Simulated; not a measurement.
Ac3+, configuration [Rn].

Calculated with a radial shooting solver on a logarithmic mesh with Libxc functionals: Dirac Kohn-Sham, LDA (Slater exchange, Perdew-Zunger correlation), spin-unpolarised, spherical densities, finite nucleus; Fermi nuclear charge, rms radius 5.6697 fm.

Energy parts (hartree):
| part | energy |
|---|---|
| total | -25759.0542 |
| kinetic | 30974.7761 |
| electron-nucleus | -65912.8458 |
| Hartree | 9615.5387 |
| exchange-correlation | -436.5232 |

Orbitals (lengths in bohr, moments of r in powers of bohr; <r^-3> diverges for s and p1/2; r(max) is where P^2 peaks):
orbital  occ.  eigenvalue (hartree)      <r^2>  <r^-3>   <1/r>    r(max)  small-component weight
1s1/2       2             -3921.133  0.0002878       -   115.5  0.008624                1.18e-01
2s1/2       2             -723.9006   0.004262       -   29.01   0.05108                2.76e-02
2p1/2       2             -698.0874   0.002953       -   28.99   0.03672                2.77e-02
2p3/2       4             -578.7958   0.004122   31310   21.93   0.04528                2.38e-02
3s1/2       2             -181.0813    0.02756       -   10.59    0.1440                9.41e-03
3p1/2       2             -169.1952    0.02481       -   10.51    0.1334                9.38e-03
3p3/2       4             -141.9624    0.03099    7652   8.645    0.1505                8.21e-03
3d3/2       4             -122.6099    0.02336    1357   8.551    0.1160                8.10e-03
3d5/2       6             -116.9857    0.02501    1064   8.162    0.1206                7.80e-03
4s1/2       2             -45.55544     0.1290       -   4.533    0.3211                3.37e-03
4p1/2       2             -40.23261     0.1291       -   4.428    0.3172                3.27e-03
4p3/2       4             -33.24678     0.1578    1978   3.782    0.3510                2.82e-03
4d3/2       4             -24.61981     0.1589   326.5   3.600    0.3393                2.61e-03
4d5/2       6             -23.32406     0.1682   249.3   3.463    0.3492                2.50e-03
4f5/2       6             -12.00657     0.1666   59.86   3.180    0.2995                2.16e-03
4f7/2       8             -11.68015     0.1714   56.24   3.129    0.3039                2.11e-03
5s1/2       2             -10.41287     0.5712       -   1.985    0.6748                1.04e-03
5p1/2       2              -8.39937     0.6274       -   1.873    0.6970                9.51e-04
5p3/2       4              -6.82058     0.7699   444.8   1.636    0.7697                8.00e-04
5d3/2       4              -3.87361      1.015   58.61   1.405    0.8440                6.14e-04
5d5/2       6              -3.64518      1.079   44.11   1.354    0.8689                5.81e-04
5f5/2       0              -0.78377      3.422   3.763  0.7896     1.230                2.14e-04
5f7/2       0              -0.76456      3.578   3.448  0.7714     1.255                2.05e-04
6s1/2       2              -2.28342      2.819       -  0.8324     1.460                2.48e-04
6p1/2       2              -1.71485      3.527       -  0.7374     1.602                1.98e-04
6p3/2       4              -1.45280      4.402   72.55  0.6479     1.791                1.60e-04
6d3/2       0              -0.78780      8.045   6.439  0.4724     2.350                8.74e-05
6d5/2       0              -0.76275      8.503   4.879  0.4584     2.423                8.31e-05
7s1/2       0              -0.75076      13.13       -  0.3733     3.239                6.24e-05
7p1/2       0              -0.59376      17.16       -  0.3276     3.690                5.02e-05
7p3/2       0              -0.53498      20.47   16.97  0.2991     4.057                4.37e-05

The highest occupied level is 6p3/2 at -39.533 eV. For comparison, the ionisation energy in NIST's Atomic Spectra Database is 45 eV (semi-empirical). In exact Kohn-Sham theory the highest level is minus the ionisation energy, but local and semilocal functionals leave it too shallow, through self-interaction and a potential that decays too fast; potentials with the right tail come closer. The electron density at the nucleus is 4.825e+06 e/bohr^3. Summed over all electrons, <r^2> = 51.98 bohr^2, which gives a Langevin (diamagnetic) susceptibility term of -41.2 x 10^-6 cm^3/mol. The density falls to 0.001 e/bohr^3 at r = 3.70 bohr.

Run time: the calculation behind this needed 0.24 s of wall time on one thread (processor not recorded).
